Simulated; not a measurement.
Results of a calculation; reference values are marked as such.
All-electron atom: Np XXXII in [Kr] 4d10 4f14 5s2. Level of theory: scalar-relativistic Kohn-Sham, Slater X-alpha with alpha = 0.877, spin-unpolarised, spherical densities, finite nucleus; Fermi nuclear charge, rms radius 5.7436 fm (a radial shooting solver on a logarithmic mesh with Libxc functionals).

Unscreened Slater integrals over Kohn-Sham orbitals (eV).

integral    value
F0(5s,5s)  40.976
F0(5s,4f)  49.046
G3(5s,4f)  5.7174
F0(5s,4d)  48.746
G2(5s,4d)  5.8859
F0(5s,4p)  49.007
G1(5s,4p)  4.8739
F0(4f,4f)  74.514
F2(4f,4f)  38.940
F4(4f,4f)  25.272
F6(4f,4f)  18.443
F0(4f,4d)  72.303
F2(4f,4d)  36.091
F4(4f,4d)  23.435
G1(4f,4d)  38.852
G3(4f,4d)  26.134
G5(4f,4d)  18.998
F0(4f,4p)  73.262
F2(4f,4p)  37.111
G2(4f,4p)  30.728
G4(4f,4p)  22.134
F0(4d,4d)  71.308
F2(4d,4d)  36.409
F4(4d,4d)  24.642
F0(4d,4p)  72.136
F2(4d,4p)  37.068
G1(4d,4p)  46.602
G3(4d,4p)  29.587
F0(4p,4p)  73.146
F2(4p,4p)  38.178

Cost: the calculation behind this took 0.11 s on one thread (processor not recorded).
